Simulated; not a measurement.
One change: `[CH3][Ge]([OH])([OH])[GeH3]` becomes `[CH3][Ge]([OH])([OH])[SiH3]`.

PBE0-D4/def2-TZVP geometries, multiplicity 1. Each molecule was computed in one conformer, which needn't be the lowest.

Scalar relativity is left out up to krypton.

| property | `[CH3][Ge]([OH])([OH])[GeH3]` |
| --- | --- |
| HOMO energy (ωB97M-V/def2-TZVPP) / eV | -9.72 |
| size of the dipole moment (PBE/def2-TZVPP) / D | 1.41 |
| size of the dipole moment (ωB97M-V/def2-TZVPP) / D | 1.68 |
| HOMO–LUMO gap (ωB97M-V/def2-TZVPP) / eV | 11.32 |
| LUMO energy (PBE0/def2-TZVPP) / eV | 0.00 |
| HOMO energy (PBE/def2-TZVPP) / eV | -6.40 |

What does the change do to each property? (Best estimate.)

The calculation gave: 
| property | `[CH3][Ge]([OH])([OH])[SiH3]` | shift |
| --- | --- | --- |
| HOMO energy (ωB97M-V/def2-TZVPP) / eV | -9.92 | -0.20 |
| size of the dipole moment (PBE/def2-TZVPP) / D | 0.57 | -0.84 |
| size of the dipole moment (ωB97M-V/def2-TZVPP) / D | 0.56 | -1.12 |
| HOMO–LUMO gap (ωB97M-V/def2-TZVPP) / eV | 11.69 | 0.37 |
| LUMO energy (PBE0/def2-TZVPP) / eV | 0.08 | 0.08 |
| HOMO energy (PBE/def2-TZVPP) / eV | -6.52 | -0.12 |

With PBE0 the HOMO falls by 0.18 eV and the LUMO rises by 0.08 eV, so the gap widens by about 0.26 eV. PBE moves the HOMO by -0.12 eV and ωB97M-V by -0.20 eV. Dipoles are sizes alone; their direction can turn.

Positive LUMOs are unbound, so they and the gaps depend on the basis.

Wall times of runs on species here (13 atoms): wB97M-V/def2-TZVPP single point (2 runs), 3.6 to 11 s each; PBE0-D4/def2-TZVPP single point (2 runs), 2.8 to 13 s each; PBE0-D4/def2-TZVP relaxation (2 runs), 54 to 92 s each. They ran on one NVIDIA H100 GPU, with 2 threads of AMD EPYC 7R13. The hosts and some GPUs were shared, and the program was a development build.
